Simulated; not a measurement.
Born–Oppenheimer molecular dynamics of C2H8AlF (12 atoms, charge 0, multiplicity 1). It starts at the highest image of a converged band, a first-order saddle point between two minima.

Computed with an electronic-structure code, RKS LDA/6-31G*.

- ensemble: NVE (velocity Verlet)
- time step: 0.5 fs
- steps asked: 200
- starting velocities drawn for: 100 K
- seed: 8157

Frames 5 fs apart, positions in Å, forces in eV/Å.

Velocities at 10 fs (Å/ps):

```
Al 0.16 -1.05 0.50
C -0.29 3.58 -0.07
H 4.24 -9.74 -6.07
H 3.77 -10.52 -2.46
H -7.74 9.69 -4.19
F 0.06 0.31 -0.04
C 0.39 0.02 -0.10
H -11.65 2.23 -3.88
H -1.89 -3.75 6.58
H 0.43 15.31 -2.88
H -2.49 -2.41 9.34
H 8.64 -21.49 -7.20
```

```xyz
12
Properties=species:S:1:pos:R:3:forces:R:3 time_fs=10 energy_less_start_eV=0.036 T=72
Al -0.019 -0.332 0.064 -0.17 0.40 0.68
C -0.111 -0.101 2.124 -0.66 0.44 -0.02
H -1.185 -0.114 2.417 0.13 -0.09 -0.05
H 0.450 -0.542 2.962 0.20 -0.35 -0.04
H 0.189 0.960 2.189 0.11 0.28 -0.16
F 1.441 0.256 -0.486 -0.21 -0.24 -0.10
C -1.730 0.001 -0.821 0.87 0.10 -0.07
H -2.595 -0.570 -0.467 -0.10 -0.10 0.18
H -1.889 1.081 -0.643 -0.25 0.01 -0.05
H -1.624 -0.143 -1.909 -0.09 0.01 -0.07
H 0.145 -2.066 0.558 0.06 -0.21 0.02
H 0.115 -1.477 1.327 0.11 -0.26 -0.31
12
Properties=species:S:1:pos:R:3:forces:R:3 time_fs=15 energy_less_start_eV=-0.073 T=156
Al -0.019 -0.335 0.071 -0.19 1.00 1.34
C -0.114 -0.078 2.123 0.11 0.49 -0.53
H -1.179 -0.168 2.393 -0.17 0.05 0.13
H 0.475 -0.607 2.915 -0.06 0.25 -0.44
H 0.155 1.009 2.167 -0.06 -0.32 0.28
F 1.440 0.255 -0.487 -0.23 -0.40 -0.21
C -1.723 0.000 -0.822 0.13 -0.02 -0.18
H -2.627 -0.555 -0.483 0.42 0.00 -0.07
H -1.921 1.072 -0.611 0.03 -0.04 0.04
H -1.635 -0.071 -1.924 -0.11 -0.12 0.09
H 0.144 -2.127 0.590 0.12 -0.75 -0.47
H 0.166 -1.613 1.259 0.01 -0.15 0.03
12
Properties=species:S:1:pos:R:3:forces:R:3 time_fs=20 energy_less_start_eV=-0.322 T=349
Al -0.021 -0.329 0.089 -0.19 1.25 1.37
C -0.119 -0.047 2.110 -0.76 -0.35 -1.23
H -1.189 -0.209 2.392 0.32 0.14 0.05
H 0.504 -0.635 2.793 0.28 0.02 0.20
H 0.116 1.020 2.204 0.09 0.29 0.33
F 1.436 0.250 -0.491 -0.20 -0.45 -0.26
C -1.711 0.000 -0.827 0.33 0.29 -0.29
H -2.592 -0.558 -0.500 -0.15 -0.43 0.15
H -1.947 1.056 -0.570 0.19 -0.04 0.06
H -1.669 -0.023 -1.928 0.02 -0.13 -0.09
H 0.171 -2.333 0.541 0.10 -0.02 0.06
H 0.220 -1.802 1.172 -0.03 -0.58 -0.35
12
Properties=species:S:1:pos:R:3:forces:R:3 time_fs=25 energy_less_start_eV=-0.562 T=535
Al -0.024 -0.311 0.119 -0.14 1.36 0.71
C -0.134 -0.021 2.076 0.59 -0.06 -0.19
H -1.157 -0.225 2.412 -0.26 -0.09 0.21
H 0.572 -0.639 2.686 -0.27 0.29 -0.13
H 0.089 1.054 2.307 -0.06 -0.46 -0.16
F 1.429 0.239 -0.498 -0.14 -0.47 -0.21
C -1.695 0.002 -0.837 -0.29 -0.58 -0.12
H -2.554 -0.631 -0.496 0.41 0.21 -0.08
H -1.937 1.036 -0.516 0.02 0.05 0.01
H -1.700 -0.005 -1.943 0.12 -0.02 0.08
H 0.218 -2.583 0.464 -0.03 -0.39 -0.57
H 0.271 -2.090 1.045 0.05 0.18 0.45
12
Properties=species:S:1:pos:R:3:forces:R:3 time_fs=30 energy_less_start_eV=-0.585 T=553
Al -0.029 -0.282 0.154 -0.15 1.21 -0.62
C -0.143 0.003 2.038 -0.54 -0.55 0.89
H -1.148 -0.254 2.463 0.40 -0.06 -0.20
H 0.605 -0.598 2.572 0.15 -0.28 0.30
H 0.057 1.026 2.381 0.09 0.39 -0.31
F 1.421 0.222 -0.508 -0.06 -0.43 -0.07
C -1.681 -0.004 -0.850 0.51 -0.09 0.12
H -2.459 -0.683 -0.495 -0.42 -0.15 0.15
H -1.919 1.016 -0.465 -0.11 -0.17 -0.16
H -1.704 0.007 -1.949 0.15 0.04 -0.05
H 0.266 -2.869 0.324 0.02 0.32 0.26
H 0.326 -2.396 0.951 -0.04 -0.24 -0.29
12
Properties=species:S:1:pos:R:3:forces:R:3 time_fs=35 energy_less_start_eV=-0.527 T=508
Al -0.035 -0.242 0.185 -0.12 0.91 -1.72
C -0.156 0.017 2.019 0.83 -0.31 1.85
H -1.089 -0.303 2.487 -0.46 -0.16 0.09
H 0.646 -0.592 2.506 -0.20 0.16 0.03
H 0.039 1.051 2.379 -0.02 -0.09 -0.37
F 1.412 0.200 -0.518 0.05 -0.35 0.03
C -1.660 -0.015 -0.860 0.01 -0.77 0.40
H -2.422 -0.741 -0.481 0.09 0.34 -0.29
H -1.929 0.974 -0.444 -0.23 0.16 -0.09
H -1.675 0.026 -1.960 0.08 -0.05 0.07
H 0.314 -3.120 0.188 -0.01 0.10 0.01
H 0.378 -2.719 0.845 -0.01 0.04 0.00
12
Properties=species:S:1:pos:R:3:forces:R:3 time_fs=40 energy_less_start_eV=-0.536 T=515
Al -0.042 -0.195 0.201 -0.16 0.51 -1.73
C -0.159 0.022 2.034 -0.11 -0.70 1.48
H -1.089 -0.369 2.511 0.23 0.37 -0.19
H 0.665 -0.567 2.466 0.23 0.04 0.36
H 0.019 1.076 2.303 -0.10 0.07 0.11
F 1.404 0.173 -0.529 0.22 -0.21 0.02
C -1.637 -0.037 -0.862 -0.05 0.37 0.25
H -2.393 -0.750 -0.517 -0.33 -0.28 -0.10
H -1.985 0.949 -0.454 0.01 -0.18 -0.24
H -1.625 0.034 -1.960 0.07 -0.12 0.02
H 0.360 -3.352 0.055 -0.04 -0.08 -0.32
H 0.427 -3.030 0.738 0.02 0.21 0.34
12
Properties=species:S:1:pos:R:3:forces:R:3 time_fs=45 energy_less_start_eV=-0.585 T=552
Al -0.051 -0.142 0.202 -0.07 0.03 -0.65
C -0.159 0.017 2.077 0.95 -0.15 0.15
H -1.077 -0.372 2.513 -0.40 0.04 0.29
H 0.716 -0.519 2.498 -0.14 0.22 0.29
H -0.025 1.105 2.246 -0.12 -0.15 0.36
F 1.398 0.144 -0.539 0.38 -0.07 -0.06
C -1.618 -0.056 -0.860 -0.94 -0.18 -0.19
H -2.409 -0.795 -0.588 0.31 0.06 -0.13
H -2.047 0.904 -0.510 -0.07 0.22 -0.03
H -1.556 0.015 -1.957 0.12 -0.11 -0.04
H 0.401 -3.570 -0.094 0.05 0.24 0.55
H 0.475 -3.324 0.650 -0.06 -0.14 -0.54
12
Properties=species:S:1:pos:R:3:forces:R:3 time_fs=50 energy_less_start_eV=-0.631 T=588
Al -0.059 -0.090 0.197 0.11 -0.32 0.51
C -0.146 0.007 2.126 -0.08 0.21 -0.29
H -1.109 -0.351 2.558 0.48 0.03 -0.07
H 0.745 -0.434 2.603 -0.16 -0.04 0.23
H -0.094 1.109 2.270 0.00 -0.08 0.31
F 1.398 0.113 -0.550 0.37 0.02 -0.11
C -1.616 -0.075 -0.862 -0.88 0.54 -0.74
H -2.378 -0.846 -0.679 0.02 -0.24 0.17
H -2.119 0.885 -0.582 0.07 -0.18 -0.11
H -1.460 -0.028 -1.957 0.08 -0.01 0.09
H 0.443 -3.765 -0.207 -0.05 -0.04 -0.39
H 0.519 -3.618 0.529 0.03 0.11 0.40
12
Properties=species:S:1:pos:R:3:forces:R:3 time_fs=55 energy_less_start_eV=-0.623 T=582
Al -0.067 -0.040 0.197 0.29 -0.52 1.11
C -0.130 0.002 2.168 0.27 0.77 -0.45
H -1.076 -0.338 2.602 -0.19 -0.45 0.03
H 0.736 -0.354 2.756 -0.10 -0.19 -0.17
H -0.165 1.096 2.364 0.12 0.11 0.05
F 1.401 0.083 -0.562 0.10 0.06 -0.02
C -1.631 -0.087 -0.877 -0.34 -0.05 -0.61
H -2.328 -0.937 -0.738 0.15 0.11 0.18
H -2.187 0.844 -0.676 -0.22 0.07 -0.04
H -1.347 -0.074 -1.945 -0.07 0.05 -0.07
H 0.482 -3.957 -0.336 0.00 0.02 0.05
H 0.562 -3.900 0.425 -0.01 0.02 -0.04
12
Properties=species:S:1:pos:R:3:forces:R:3 time_fs=60 energy_less_start_eV=-0.561 T=534
Al -0.073 0.006 0.206 0.35 -0.53 1.06
C -0.112 0.011 2.203 -0.46 0.74 0.12
H -1.052 -0.412 2.636 0.23 -0.09 -0.40
H 0.708 -0.319 2.870 0.15 -0.22 -0.50
H -0.212 1.098 2.470 0.04 -0.16 -0.16
F 1.406 0.054 -0.574 -0.31 0.08 0.16
C -1.652 -0.097 -0.905 0.30 0.26 -0.31
H -2.254 -1.012 -0.755 0.01 0.11 0.09
H -2.294 0.802 -0.785 0.01 -0.25 -0.07
H -1.253 -0.110 -1.941 -0.31 0.03 0.01
H 0.520 -4.141 -0.459 0.05 -0.01 0.45
H 0.604 -4.181 0.316 -0.05 0.04 -0.45
12
Properties=species:S:1:pos:R:3:forces:R:3 time_fs=65 energy_less_start_eV=-0.542 T=520
Al -0.075 0.046 0.224 0.31 -0.42 0.59
C -0.101 0.034 2.238 -0.33 0.00 -0.52
H -0.999 -0.513 2.593 -0.07 0.09 -0.20
H 0.719 -0.334 2.876 0.36 -0.09 -0.42
H -0.252 1.081 2.547 -0.11 0.24 0.07
F 1.407 0.026 -0.584 -0.66 0.10 0.37
C -1.667 -0.103 -0.938 0.74 0.10 0.25
H -2.176 -1.065 -0.750 -0.07 0.02 0.02
H -2.405 0.716 -0.904 0.03 -0.03 0.09
H -1.223 -0.139 -1.946 -0.20 -0.02 -0.25
H 0.561 -4.324 -0.553 -0.06 0.11 -0.57
H 0.642 -4.455 0.180 0.06 -0.09 0.57
```

Of the whole run (100 fs, mean temperature of the second half 482 K): The conserved energy stayed within 0.033 meV per atom of its start (net change 0.026 meV per atom), so the integration is sound. The kinetic energy rose, since the run started high on the potential surface and went downhill. It ends in pieces (C2H6AlF + H2), so much of that is their flight and rotation, not heat. A run of 0.1 ps of so small a system gives no equilibrium averages. The orbitals stay closed-shell, which can raise the energy where a bond breaks towards radicals; this wasn't checked here.

The run took 5.5 min on 1 thread of Arm Neoverse V2, on a shared host, peak memory 0.11 GiB.
